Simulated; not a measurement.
Polarisability of the mendelevium ion Md2+, [Rn] 5f13, at imaginary frequency. Method: scalar-relativistic Kohn-Sham, LDA (Slater exchange, Perdew-Wang correlation), spin-polarised, spherical densities, finite nucleus; open shells are filled with parallel spins first (spin-orbit coupling, left out, can overturn this in heavy ions); Fermi nuclear charge, rms radius 5.89 fm (estimated from 0.836 A^(1/3) + 0.57 fm); computed with a radial shooting solver on a logarithmic mesh with Libxc functionals. Response by self-consistent Sternheimer equations with the Hartree and adiabatic LDA kernel, the relativistic mass of each level held fixed and spin-orbit coupling left out.

| w (hartree) | alpha1(iw) (bohr^3) |
|---|---|
| 0.00266 | 9.227 |
| 0.0143 | 9.222 |
| 0.0360 | 9.190 |
| 0.0697 | 9.090 |
| 0.118 | 8.859 |
| 0.186 | 8.436 |
| 0.280 | 7.805 |
| 0.413 | 7.011 |
| 0.605 | 6.083 |
| 0.892 | 4.989 |
| 1.35 | 3.729 |
| 2.12 | 2.435 |
| 3.59 | 1.316 |
| 6.94 | 0.5239 |
| 17.5 | 0.1188 |

Static values: alpha1 = 9.228 bohr^3 (1.367 angstrom^3; uncoupled 22.54). C6 = 66.01, triple-dipole C9 = 392.4 atomic units. One-pole (London) frequency 4 C6 / (3 alpha1^2) = 1.034 hartree, against 0.747 for minus the highest occupied eigenvalue.

Cost: the run behind this took 2.1 s of wall time on one thread (processor not recorded).
